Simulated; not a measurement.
The same substitution along the group F, Br, I.

Isolated molecules relaxed with PBE0-D4/def2-TZVP; ΔE leaves out vibrations. CCSD(T)/CBS adds triple-zeta CCSD(T) − MP2 to the extrapolated MP2 energy (def2 sets, frozen cores). This one scheme is used for every species. DFT in def2-TZVPP. B3LYP here is the variant with VWN-RPA as its local correlation; programs differ in this. Elements past krypton have def2 core potentials. For Br, I outer-core shells are correlated without core-valence functions, which leaves a few kJ/mol of doubt a bond. Scalar relativity is left out up to krypton. Each species was taken in one conformer, which may not be the lowest.

| reaction | CCSD/CBS(def2) (eV) | MP2/CBS(def2) (eV) | B3LYP-D4 (eV) | r2SCAN-D4 (eV) | CCSD(T)/CBS(def2) (eV) |
| --- | --- | --- | --- | --- | --- |
| `CC[SiH2]F` + `CNC` → `CCN(C)C` + `F[SiH3]` | 0.54 | 0.52 | 0.54 | 0.57 | 0.52 |
| `CC[SiH2]Br` + `CNC` → `CCN(C)C` + `[SiH3]Br` | 0.54 | 0.55 | 0.54 | 0.55 | 0.53 |
| `CC[SiH2]I` + `CNC` → `CCN(C)C` + `[SiH3]I` | 0.54 | 0.56 | 0.53 | 0.54 | 0.53 |

Largest T1 diagnostic: 0.011, for `F[SiH3]`.

Wall-clock times of runs on species here: PBE0-D4/def2-TZVP vibrational analysis (7 runs), 7.5 s to 3.3 min each. They ran on 2 to 4 threads of various AMD EPYC, Arm Neoverse and Intel Xeon processors (where recorded), plus one NVIDIA H100 GPU for 2 of the runs. Some shared hosts and GPUs; development build.
